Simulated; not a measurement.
# Nudged elastic band run: AlBCl3H3O

input.yaml

```yaml
crystal:
  periodic: [false, false, false]
  atoms:
    - { symbol: B, position_ang: [0.581276, -0.333972, 0.738456] }
    - { symbol: Cl, position_ang: [0.366883, 0.879745, 1.980241] }
    - { symbol: Cl, position_ang: [1.695384, -0.157781, -0.577677] }
    - { symbol: Cl, position_ang: [-1.882567, -0.973226, -1.730438] }
    - { symbol: O, position_ang: [-0.151766, -1.505982, 0.825833] }
    - { symbol: Al, position_ang: [-0.994141, -2.637308, -0.695448] }
    - { symbol: H, position_ang: [0.242438, -3.325041, -1.389824] }
    - { symbol: H, position_ang: [-1.959887, -3.397918, 0.310719] }
    - { symbol: H, position_ang: [-0.721221, -1.561219, 1.612338] }
basis:
  gaussian: { orbitals: def2-SVP }
hamiltonian:
  xc: b3lyp
  dispersion: d4
neb:
  order_check: false
  images: 1
  f_tol: 0.05
  max_iterations: 60
  climbing: false
  final_atoms:
    - { symbol: B, position_ang: [-0.47543488, -0.24181621, -0.9897002] }
    - { symbol: Cl, position_ang: [0.58135095, -1.78586217, 2.25439524] }
    - { symbol: Cl, position_ang: [0.3880514, 0.89074487, 0.16946019] }
    - { symbol: Cl, position_ang: [-0.96285894, 0.47002823, -2.52767471] }
    - { symbol: O, position_ang: [-0.67764806, -1.47836641, -0.63940123] }
    - { symbol: Al, position_ang: [-0.66339957, -2.95522982, 0.32641206] }
    - { symbol: H, position_ang: [0.42165536, -4.00271649, -0.12261637] }
    - { symbol: H, position_ang: [-2.03784238, -3.27522754, 1.0226762] }
    - { symbol: H, position_ang: [0.60252512, -0.63425645, 1.58064882] }
  initial_path:
    images:
      - { positions_ang: [[0.581276, -0.333972, 0.738456], [0.366883, 0.879745, 1.980241], [1.695384, -0.157781, -0.577677], [-1.882567, -0.973226, -1.730438], [-0.151766, -1.505982, 0.825833], [-0.994141, -2.637308, -0.695448], [0.242438, -3.325041, -1.389824], [-1.959887, -3.397918, 0.310719], [-0.721221, -1.561219, 1.612338]] }
      - { positions_ang: [[-0.10142513, 0.01748419, -0.01000424], [-0.11263217, 0.03421089, 2.19990405], [1.51011528, 0.12331255, -0.93267129], [-1.70353338, -0.10242184, -0.94725999], [0.08069972, -1.59059364, 0.54231322], [-0.63299853, -3.02408451, -0.23498867], [0.21105043, -4.32627363, -0.39455927], [-2.10238481, -2.97809836, -0.75670972], [0.02750757, -1.16623764, 1.60817591]] }
      - { positions_ang: [[-0.47543488, -0.24181621, -0.9897002], [0.58135095, -1.78586217, 2.25439524], [0.3880514, 0.89074487, 0.16946019], [-0.96285894, 0.47002823, -2.52767471], [-0.67764806, -1.47836641, -0.63940123], [-0.66339957, -2.95522982, 0.32641206], [0.42165536, -4.00271649, -0.12261637], [-2.03784238, -3.27522754, 1.0226762], [0.60252512, -0.63425645, 1.58064882]] }
```

Launched with:

```bash
$ dft run input.yaml --threads 4 --pin off --max-ram 5120MiB --backend cpu --events-out ev --progress --plain --runs-dir out
```

Output, in part (warnings, iteration lines, the closing report on the highest movable image, with atoms numbered from 0):

```
NEB end point (image 0): max|allowed force component| = 2.539e-2 eV/Å (the criterion of neb.relax_end_points is 1.000e-2)
NEB end point (image 2): max|allowed force component| = 2.417e-2 eV/Å (the criterion of neb.relax_end_points is 1.000e-2)
NEB iter   1: max|band force component| = 4.640e0 eV/Å  barrier→ = 3.9893 eV  barrier← = 3.7603 eV  Δτ_max = 0.1540 Å  (83 SCF iters)
NEB iter   2: max|band force component| = 4.441e0 eV/Å  barrier→ = 3.3534 eV  barrier← = 3.1244 eV  Δτ_max = 0.2000 Å  (31 SCF iters)
NEB iter   3: max|band force component| = 3.961e0 eV/Å  barrier→ = 3.1574 eV  barrier← = 2.9284 eV  Δτ_max = 0.1853 Å  (31 SCF iters)
NEB iter   4: max|band force component| = 2.180e0 eV/Å  barrier→ = 2.4322 eV  barrier← = 2.2032 eV  Δτ_max = 0.1941 Å  (30 SCF iters)
NEB iter   5: max|band force component| = 1.110e0 eV/Å  barrier→ = 1.8359 eV  barrier← = 1.6069 eV  Δτ_max = 0.1849 Å  (35 SCF iters)
NEB iter   6: max|band force component| = 1.976e0 eV/Å  barrier→ = 1.5597 eV  barrier← = 1.3307 eV  Δτ_max = 0.0936 Å  (35 SCF iters)
NEB iter   7: max|band force component| = 1.795e0 eV/Å  barrier→ = 1.3991 eV  barrier← = 1.1701 eV  Δτ_max = 0.0942 Å  (30 SCF iters)
NEB iter   8: max|band force component| = 1.736e0 eV/Å  barrier→ = 1.1876 eV  barrier← = 0.9586 eV  Δτ_max = 0.0641 Å  (30 SCF iters)
NEB iter   9: max|band force component| = 9.495e-1 eV/Å  barrier→ = 1.0598 eV  barrier← = 0.8308 eV  Δτ_max = 0.1884 Å  (30 SCF iters)
NEB iter  10: max|band force component| = 5.687e-1 eV/Å  barrier→ = 0.9132 eV  barrier← = 0.6842 eV  Δτ_max = 0.1816 Å  (30 SCF iters)
NEB iter  11: max|band force component| = 2.226e0 eV/Å  barrier→ = 1.0142 eV  barrier← = 0.7852 eV  Δτ_max = 0.0929 Å  (28 SCF iters)
NEB iter  12: max|band force component| = 6.873e-1 eV/Å  barrier→ = 0.8665 eV  barrier← = 0.6376 eV  Δτ_max = 0.1846 Å  (29 SCF iters)
NEB iter  13: max|band force component| = 2.805e0 eV/Å  barrier→ = 1.2867 eV  barrier← = 1.0577 eV  Δτ_max = 0.0950 Å  (35 SCF iters)
NEB iter  14: max|band force component| = 1.126e0 eV/Å  barrier→ = 0.9175 eV  barrier← = 0.6885 eV  Δτ_max = 0.0723 Å  (28 SCF iters)
NEB iter  15: max|band force component| = 4.119e-1 eV/Å  barrier→ = 0.8511 eV  barrier← = 0.6221 eV  Δτ_max = 0.0616 Å  (29 SCF iters)
NEB iter  16: max|band force component| = 1.493e-1 eV/Å  barrier→ = 0.8436 eV  barrier← = 0.6146 eV  Δτ_max = 0.0711 Å  (31 SCF iters)
NEB iter  17: max|band force component| = 2.444e-1 eV/Å  barrier→ = 0.8416 eV  barrier← = 0.6126 eV  Δτ_max = 0.0359 Å  (30 SCF iters)
NEB iter  18: max|band force component| = 1.928e-1 eV/Å  barrier→ = 0.8374 eV  barrier← = 0.6084 eV  Δτ_max = 0.0359 Å  (31 SCF iters)
NEB iter  19: max|band force component| = 1.527e-1 eV/Å  barrier→ = 0.8339 eV  barrier← = 0.6049 eV  Δτ_max = 0.0359 Å  (32 SCF iters)
NEB iter  20: max|band force component| = 4.970e-2 eV/Å  barrier→ = 0.8300 eV  barrier← = 0.6010 eV  Δτ_max = 0.0000 Å  (57 SCF iters)
Total energy: -46928.41524178 eV, -1724.5874509132 hartree
Atom 0 at    -0.160679    -0.368627    -0.538381 Å, force    -0.018741    -0.002058    -0.023772 eV/Å
Atom 1 at     0.204838    -0.020807     2.810918 Å, force     0.017740    -0.106505    -0.046800 eV/Å
Atom 2 at     1.305001     0.449436    -1.094392 Å, force    -0.032346     0.005465     0.030947 eV/Å
Atom 3 at    -1.706395     0.494587    -0.598645 Å, force     0.006289     0.016845    -0.013175 eV/Å
Atom 4 at    -0.105302    -1.637560    -0.113524 Å, force     0.031875     0.046850    -0.046263 eV/Å
Atom 5 at    -0.752573    -3.224760    -0.373903 Å, force    -0.020032    -0.027288     0.026512 eV/Å
Atom 6 at    -0.092363    -4.351834     0.496723 Å, force    -0.020124     0.000831     0.039151 eV/Å
Atom 7 at    -1.882857    -3.385915    -1.455196 Å, force     0.021515    -0.005464    -0.013485 eV/Å
Atom 8 at     0.366730    -0.967221     1.940599 Å, force     0.013826     0.071323     0.046884 eV/Å
Dipole moment:    -0.096480    -0.622254    -0.179602 e Å
```

It converged. No image climbed, so the highest image needn't sit at the top of the path. A band with more images between the same ends climbed to 1.73 eV, so this one has probably stepped over the top. So few images can step over the top or miss a turn of the path. The orbitals stay closed-shell, which can raise the energy where a bond breaks towards radicals; this wasn't checked here.

Final band (atoms are numbered from 1 in the order of the input):

```
image  path coordinate (Å)  energy (kcal/mol)  B1–Cl2 (Å)  Cl4–Al6 (Å)  O5–H9 (Å)
    0                 0.00                0.0        1.75         2.15       0.97
    1                 4.31               19.1        3.39         3.85       2.21
    2                 8.62                5.3        3.75         4.47       2.70
```

Time of the run: 37 s on 4 threads of Arm Neoverse V2 (shared host), peak memory 0.3 GiB.
